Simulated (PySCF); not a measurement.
SiH3F, SMILES F[SiH3]. Atoms are numbered in the order given.

```xyz
5

Si     0.0000     0.0000    -0.5002
F      0.0000     0.0000     1.1004
H     -1.2168    -0.7025    -0.9669
H      0.0000     1.4050    -0.9669
H      1.2168    -0.7025    -0.9669
```
Charge 0, spin multiplicity 1.

Coordinates come from a r2SCAN-D4/def2-TZVP optimisation.

The numbers are results of PBE0/def2-TZVPD run with PySCF, not measurements.

Mulliken values depend strongly on the basis, most of all with diffuse functions as here. ESP charges are fitted to the potential on shells at 1.4 to 2.0 van der Waals radii. Atomic charges (e):

```tsv
atom	IAO	Mulliken	meta-Löwdin	ESP fit
Si1	0.98	0.30	(withheld)	0.46
F2	-0.55	-0.26	(withheld)	-0.24
H3	-0.14	-0.01	(withheld)	-0.07
H4	-0.14	-0.01	(withheld)	-0.07
H5	-0.14	-0.01	(withheld)	-0.07
```

Task: Some entries are withheld; supply them. (The exact figures need the calculation; the answer reports its results.)

Result: 
- Si1, meta-Löwdin: 0.84
- F2, meta-Löwdin: -0.51
- H3, meta-Löwdin: -0.11
- H4, meta-Löwdin: -0.11
- H5, meta-Löwdin: -0.11
